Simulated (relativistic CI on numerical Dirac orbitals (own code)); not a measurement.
Hyperfine structure of Th LXXXII, mass number 229

Computed by Dirac-Coulomb-Breit CI, separate exchange-only KLI orbitals for each configuration, model QED (radiative potential, 1s self-energy scaled to tabulated hydrogen-like ionisation energies), unscaled Slater integrals (own radial code, finite nucleus).

Configurations in the expansion (outside the closed core 1s2): 2s2.2p5, 2s.2p6, 2s2.2p4.3s, 2s2.2p4.3p, 2p6.3s, 2s2.2p4.3d, 2p6.3p, 2p6.3d, 2s.2p5.3s, 2s.2p5.3p, 2s.2p5.3d, 2s2.2p4.4s, 2s2.2p4.4p, 2s2.2p4.4d, 2s2.2p4.4f, 2s2.2p3.3s2. Levels of other configurations are missing.

Nuclear spin I = 5/2, μ = 0.46 μN, Q = 3.11 b (tables of Stone and Pyykkö). The electronic factors are computed for point nuclear moments, without core polarisation or the Bohr-Weisskopf and QED corrections.

```json
{"Level": "2s2.2p5 2P°_3/2", "E (eV)": "0.0", "A (GHz)": "289.9", "B (GHz)": "-9960"}
{"Level": "2s2.2p5 2P°_1/2", "E (eV)": "3514.5", "A (GHz)": "3879", "B (GHz)": ""}
{"Level": "2s.2p6 2S_1/2", "E (eV)": "4175.3", "A (GHz)": "11620", "B (GHz)": ""}
{"Level": "2s2.2p4.3s 4P_5/2", "E (eV)": "12507.5", "A (GHz)": "884.3", "B (GHz)": "356"}
{"Level": "2s2.2p4.3s 2P_3/2", "E (eV)": "12522.2", "A (GHz)": "-305.4", "B (GHz)": "138"}
{"Level": "2s2.2p4.3s 2S_1/2", "E (eV)": "12595.8", "A (GHz)": "3264", "B (GHz)": ""}
{"Level": "2s2.2p4.3p 2P°_1/2", "E (eV)": "12780.0", "A (GHz)": "1138", "B (GHz)": ""}
{"Level": "2s2.2p4.3p 4D°_7/2", "E (eV)": "13695.9", "A (GHz)": "201.7", "B (GHz)": "3420"}
```

Levels with J = 0, under 50 % of one LS term, or S terms without an open s electron are left out. Small factors come from cancelling terms and can be off by tens of per cent or more.

At this charge energies of transitions that change n are usually good to better than 1 %, and those within a shell (Δn = 0) to a few per cent.

Task: Give the hyperfine levels of 2s2.2p5 2P°_1/2 relative to its centre of gravity.

Result: With K = F(F + 1) − I(I + 1) − J(J + 1), E = AK/2: F = 2: -6788, F = 3: 4849 GHz.

LS names give the leading component of a level, which can be under half, so a name can repeat, a term be missing and a line seem to break the LS rules.

Time and hardware: the calculation behind this needed 0.91 s of wall time on one thread (processor not recorded).
